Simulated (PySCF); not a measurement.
Geometry:
```csv
atom,x (Å),y (Å),z (Å)
Ti1,0.016,0.000,0.023
H2,0.013,-0.032,1.693
H3,1.612,0.014,-0.458
Cl4,-0.831,1.886,-0.591
Cl5,-0.809,-1.868,-0.666
```

Geometry: PBE0-D3(BJ)/def2-SVP; GIAO shifts from PySCF 2.14.0 with density-fitted response routines, gas phase, non-relativistic, averaged over equivalent atoms.

At PBE0/pcSseg-1 (pcSseg-2 on Ti) (131 basis functions, 7 s wall time on 1 thread of an Arm Neoverse V2, shared host):
```csv
atoms,δ (ppm)
Ti1,807.0
H2/H3,7.66
Cl4/Cl5,894.9
```

Shifts are taken against calculated references (same method and geometry level): TiCl4 for 49Ti (-940.31 ppm); TMS for 1H (31.27 ppm); HCl for 35Cl (943.27 ppm).

Estimate the result of repeating the calculation with B3LYP/pcSseg-1 (pcSseg-2 on Ti).

Answers


```csv
atoms,δ at B3LYP/pcSseg-1 (pcSseg-2 on Ti),change
Ti1,775.7,-31.3
H2/H3,7.66,+0.00
Cl4/Cl5,934.9,+40.0
```

δ = σ(ref) − σ, references computed at the same level: 49Ti (σref -1001.30) against TiCl4; 1H (σref 31.38) vs TMS; HCl for 35Cl (σref 930.46).

The largest change is at Cl4/Cl5 (chlorine bonded to Ti). Cost: 131 basis functions, 5.4 s wall time on 1 thread of an Arm Neoverse V2, shared host.
